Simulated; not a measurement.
Reactions of C$_{3}$H$_{14}$BNSi$_{2}$ (`BN([SiH2]C)[SiH](C)C`).

Isolated molecules relaxed with PBE0-D4/def2-TZVP; ΔE leaves out vibrations. CCSD(T)/CBS is the MP2 limit (def2-TZVPP, def2-QZVPP) plus CCSD(T) − MP2 in def2-TZVPP, frozen cores. This one scheme is used for every species. For Br, Ga outer-core shells are correlated without core-valence functions, which leaves a few kJ/mol of doubt a bond. Scalar relativity is left out up to krypton. One conformer a species, not always the lowest.

Q: Order these by ΔE at CCSD(T)/CBS, lowest first. (An estimate is asked.)
A. `BN([SiH2]C)[SiH](C)C` + `BB` → `BB[SiH2]C` + `BN[SiH](C)C`
B. `BN([SiH2]C)[SiH](C)C` + `BNC` → `BN(C)[SiH2]C` + `BN[SiH](C)C`
C. `BN([SiH2]C)[SiH](C)C` + `C=C=C` → `C=C=C[SiH2]C` + `BN[SiH](C)C`
D. `BN([SiH2]C)[SiH](C)C` + `[SH][GaH2]` → `C[SiH2][S][GaH2]` + `BN[SiH](C)C`
E. `BN([SiH2]C)[SiH](C)C` + HBr → `C[SiH2]Br` + `BN[SiH](C)C`

A: E (-50.6 kJ/mol), D (-16.9 kJ/mol), B (+9.2 kJ/mol), C (+34.1 kJ/mol), A (+56.5 kJ/mol).

Largest T1 diagnostic: 0.013, for `BB[SiH2]C`.

Wall-clock times of runs on species here: CCSD(T)/def2-QZVPP single point (2 runs), 6.5 s to 1.9 min each. They ran on 2 to 4 threads of AMD EPYC 7R13 or Arm Neoverse V1. Shared hosts; development build.
